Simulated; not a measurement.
Conformer energy: PBE against PBE0 for 12 period-3 main-group species (kcal/mol; each level at its own relaxed geometries; where no basis is named, def2-TZVP; DFT functionals carry a dispersion term only where D3 is named).

| species | quantity | PBE |
|---|---|---|
| C2H11NSi2 (SMILES CC[SiH2][SiH2]N), singlet | CC[SiH2][SiH2]N (C1) above CC[SiH2][SiH2]N (C1) [another conformation, H–N–Si–Si torsions 60/80° against 50/171°] | 0.7 |
| Cl2H6Si3 (SMILES [SiH3][Si@H](Cl)[SiH2]Cl), singlet | [SiH3][Si@H](Cl)[SiH2]Cl (C1) above [SiH3][Si@H](Cl)[SiH2]Cl (C1) [another conformation, Cl–Si–Si–Si torsions 178° against 59°] | 0.5 |
| F2H4OSi2 (SMILES O[Si@@H](F)[SiH2]F), singlet | O[Si@@H](F)[SiH2]F (C1) above O[Si@@H](F)[SiH2]F (C1) [another conformation, F–Si–Si–O torsions 173° against 35°] | 0.5 |
| C3H7Al (SMILES C=[CH][AlH][CH3]), singlet | [CH2][CH][AlH][CH3] (Cs) above [CH2][CH][AlH][CH3] (Cs) [another conformation, C–Al–C–C torsions 0° against 180°] | 0.3 |
| F2H6Si3 (SMILES F[SiH2][Si@@H](F)[SiH3]), singlet | F[SiH2][Si@@H](F)[SiH3] (C1) above F[SiH2][Si@@H](F)[SiH3] (C1) [another conformation, F–Si–Si–Si torsions 171° against 47°] | 0.2 |
| H8O2Si3 (SMILES O[Si@@H]([SiH3])O[SiH3]), singlet | O[Si@@H]([SiH3])O[SiH3] (C1) above O[Si@@H]([SiH3])O[SiH3] (C1) [another conformation, O–Si–O–Si torsions 127° against 72°] | 0.6 |
| ClH5O2Si2 (SMILES O[SiH2]O[SiH2]Cl), singlet | O[SiH2]O[SiH2]Cl (C1) above O[SiH2]O[SiH2]Cl (C1) [another conformation, O–Si–O–Si torsions 65° against 37°] | 0.3 |
| H6O3Si2 (SMILES O[SiH2]O[SiH2]O), singlet | O[SiH2]O[SiH2]O (C2) above O[SiH2]O[SiH2]O (C1) [another conformation or arrangement] | 0.3 |
| CH6F2Si2 (SMILES F[SiH2][C@H](F)[SiH3]), singlet | F[SiH2][C@H](F)[SiH3] (C1) above F[SiH2][C@H](F)[SiH3] (C1) [another conformation, F–Si–C–Si torsions 169° against 47°] | 0.1 |
| C2H6Cl2Si (SMILES ClC[SiH2]CCl), singlet | ClC[SiH2]CCl (Cs) above ClC[SiH2]CCl (C2) [another conformation or arrangement] | 2.6 |
| C2H9ClSi2 (SMILES [SiH3][SiH2]CCCl), singlet | [SiH3][SiH2]CCCl (C1) above [SiH3][SiH2]CCCl (C1) [another conformation, Cl–C–C–Si torsions 62° against 179°] | 0.6 |
| CH9NSi2 (SMILES N[SiH2]C[SiH3]), singlet | N[SiH2]C[SiH3] (C1) above N[SiH2]C[SiH3] (C1) [another conformation, N–Si–C–Si torsions 47° against 62°] | 0.3 |

Q: In which direction, and by how much, should these PBE values differ from PBE0?

A: Over these rows PBE lies above PBE0 in 2 and below it in 2. Mean signed difference -0.00 kcal/mol (median -0.02), mean absolute 0.07 kcal/mol. Range: -0.2 (C2H11NSi2 (SMILES CC[SiH2][SiH2]N), singlet) to +0.2 (H8O2Si3 (SMILES O[Si@@H]([SiH3])O[SiH3]), singlet); nearest: Cl2H6Si3 (SMILES [SiH3][Si@H](Cl)[SiH2]Cl), singlet; F2H4OSi2 (SMILES O[Si@@H](F)[SiH2]F), singlet; C3H7Al (SMILES C=[CH][AlH][CH3]), singlet; F2H6Si3 (SMILES F[SiH2][Si@@H](F)[SiH3]), singlet; ClH5O2Si2 (SMILES O[SiH2]O[SiH2]Cl), singlet; H6O3Si2 (SMILES O[SiH2]O[SiH2]O), singlet; CH6F2Si2 (SMILES F[SiH2][C@H](F)[SiH3]), singlet; CH9NSi2 (SMILES N[SiH2]C[SiH3]), singlet.

```
species                                                                                                                                                                     quantity  PBE  PBE0  PBE − PBE0
---------------------------------------------------  -------------------------------------------------------------------------------------------------------------------------------  ---  ----  ----------
C2H11NSi2 (SMILES CC[SiH2][SiH2]N), singlet                        CC[SiH2][SiH2]N (C1) above CC[SiH2][SiH2]N (C1) [another conformation, H–N–Si–Si torsions 60/80° against 50/171°]  0.7   0.8        -0.2
C2H6Cl2Si (SMILES ClC[SiH2]CCl), singlet                                                             ClC[SiH2]CCl (Cs) above ClC[SiH2]CCl (C2) [another conformation or arrangement]  2.6   2.7        -0.1
Cl2H6Si3 (SMILES [SiH3][Si@H](Cl)[SiH2]Cl), singlet  [SiH3][Si@H](Cl)[SiH2]Cl (C1) above [SiH3][Si@H](Cl)[SiH2]Cl (C1) [another conformation, Cl–Si–Si–Si torsions 178° against 59°]  0.5   0.6         0.0
F2H4OSi2 (SMILES O[Si@@H](F)[SiH2]F), singlet                      O[Si@@H](F)[SiH2]F (C1) above O[Si@@H](F)[SiH2]F (C1) [another conformation, F–Si–Si–O torsions 173° against 35°]  0.5   0.5         0.0
C3H7Al (SMILES C=[CH][AlH][CH3]), singlet                          [CH2][CH][AlH][CH3] (Cs) above [CH2][CH][AlH][CH3] (Cs) [another conformation, C–Al–C–C torsions 0° against 180°]  0.3   0.3         0.0
F2H6Si3 (SMILES F[SiH2][Si@@H](F)[SiH3]), singlet       F[SiH2][Si@@H](F)[SiH3] (C1) above F[SiH2][Si@@H](F)[SiH3] (C1) [another conformation, F–Si–Si–Si torsions 171° against 47°]  0.2   0.2         0.0
ClH5O2Si2 (SMILES O[SiH2]O[SiH2]Cl), singlet                            O[SiH2]O[SiH2]Cl (C1) above O[SiH2]O[SiH2]Cl (C1) [another conformation, O–Si–O–Si torsions 65° against 37°]  0.3   0.3         0.0
H6O3Si2 (SMILES O[SiH2]O[SiH2]O), singlet                                                      O[SiH2]O[SiH2]O (C2) above O[SiH2]O[SiH2]O (C1) [another conformation or arrangement]  0.3   0.2         0.0
CH6F2Si2 (SMILES F[SiH2][C@H](F)[SiH3]), singlet             F[SiH2][C@H](F)[SiH3] (C1) above F[SiH2][C@H](F)[SiH3] (C1) [another conformation, F–Si–C–Si torsions 169° against 47°]  0.1   0.2         0.0
CH9NSi2 (SMILES N[SiH2]C[SiH3]), singlet                                    N[SiH2]C[SiH3] (C1) above N[SiH2]C[SiH3] (C1) [another conformation, N–Si–C–Si torsions 47° against 62°]  0.3   0.3         0.0
C2H9ClSi2 (SMILES [SiH3][SiH2]CCCl), singlet                           [SiH3][SiH2]CCCl (C1) above [SiH3][SiH2]CCCl (C1) [another conformation, Cl–C–C–Si torsions 62° against 179°]  0.6   0.5        +0.1
H8O2Si3 (SMILES O[Si@@H]([SiH3])O[SiH3]), singlet        O[Si@@H]([SiH3])O[SiH3] (C1) above O[Si@@H]([SiH3])O[SiH3] (C1) [another conformation, O–Si–O–Si torsions 127° against 72°]  0.6   0.4        +0.2
```

Energies are electronic, between relaxed structures, without zero-point terms. PBE0 is itself an approximate functional, so these are differences between two approximations. How the rows were picked: each rests on the lowest structure that PBE0 found for a species, and only if it has the bonds drawn (isomer and cluster sets apart). 99 such values of this class stand on points that pass the checks (modes over 15 cm⁻¹, clear bonding, no singlet with degenerate open orbitals and, where defined, T1 under 0.022 for singlets or 0.03 for open shells and <S²> within 0.1 of the pure value); species with a large T1 in CCSD(T) are not taken. For 94 of them PBE reaches like points (same bonds, angles within 12°, torsions within 30°, angle sums at three-coordinate atoms within 8°) that pass too; the other 5 are left out, so the spread may be understated. These 12, one a species, are a random draw from those not tabulated elsewhere. Differences are taken before rounding.

C3H7Al (SMILES C=[CH][AlH][CH3]), singlet: The multiplicity was held at 1; other spin states were not compared, and one may lie lower.
